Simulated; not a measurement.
The numbers below are computed, except where a source is named.
The chlorine ion Cl+, configuration [He] 2s2 2p5.75 3s2 3p4.25 (fractional occupations, a model configuration).

Code: a radial shooting solver on a logarithmic mesh with Libxc functionals. Model: non-relativistic Kohn-Sham, TASK exchange with Perdew-Wang LDA correlation, spin-unpolarised, spherical densities, point nucleus; meta-GGA in the generalised Kohn-Sham scheme.

Energy parts (hartree):
total: -457.66197
kinetic: 456.79151
electron-nucleus: -1079.81629
Hartree: 192.65505
exchange-correlation: -27.29225

Orbitals (lengths in bohr, moments of r in powers of bohr; r(90%) holds 90 % of the orbital's charge):
| orbital | occ. | eigenvalue (hartree) | r(90%) | <r> |
|---|---|---|---|---|
| 1s | 2 | -102.1459 | 0.164 | 0.09161 |
| 2s | 2 | -10.15396 | 0.691 | 0.4431 |
| 2p | 5.75 | -7.92343 | 0.667 | 0.4032 |
| 3s | 2 | -1.26365 | 2.25 | 1.494 |
| 3p | 4.25 | -0.76424 | 2.56 | 1.666 |

The highest occupied level is 3p at -20.796 eV. The electron density at the nucleus is 3222 e/bohr^3. Summed over all electrons, <r^2> = 20.63 bohr^2, which gives a Langevin (diamagnetic) susceptibility term of -16.3 x 10^-6 cm^3/mol. The density falls to 0.001 e/bohr^3 at r = 3.51 bohr. Virial ratio -V/T = 2.00191.

Time and hardware: the run behind this took 0.04 s of wall time on one thread (processor not recorded).
